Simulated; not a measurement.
Species: the iron ion Fe2+. Configuration: [Ar] 3d6.

All-electron calculation, non-relativistic Kohn-Sham, MS2 meta-GGA, spin-polarised, spherical densities, point nucleus; open shells are filled with parallel spins first; meta-GGA in the generalised Kohn-Sham scheme. Program: a radial shooting solver on a logarithmic mesh with Libxc functionals.

Energy parts (hartree):
| part | energy |
|---|---|
| total | -1262.64914 |
| kinetic | 1261.67460 |
| electron-nucleus | -2988.33960 |
| Hartree | 519.04316 |
| exchange-correlation | -55.02731 |

Orbitals (lengths in bohr, moments of r in powers of bohr; <r^-3> diverges for s and p1/2):
orbital  occ.  eigenvalue (hartree)  <r^-3>
1s up       1             -256.0088       -
1s down     1             -256.0076       -
2s up       1             -30.56142       -
2s down     1             -30.50604       -
2p up       3             -26.34381   461.7
2p down     3             -26.29231   463.3
3s up       1              -4.22221       -
3s down     1              -4.05026       -
3p up       3              -2.97893   56.58
3p down     3              -2.79953   55.46
3d up       5              -1.00561   5.169
3d down     1              -0.82869   4.822
4s up       0              -0.74019       -
4s down     0              -0.68033       -
4p up       0              -0.52434   4.411
4p down     0              -0.48120   3.709

The highest occupied level is 3d down at -22.550 eV. The spin density at the nucleus is -1.056 e/bohr^3 (1s -0.096, 2s -2.086, 3s 1.126), a Fermi contact field of -55.4 T.

The calculation behind this took 0.19 s of wall time on one thread (processor not recorded).
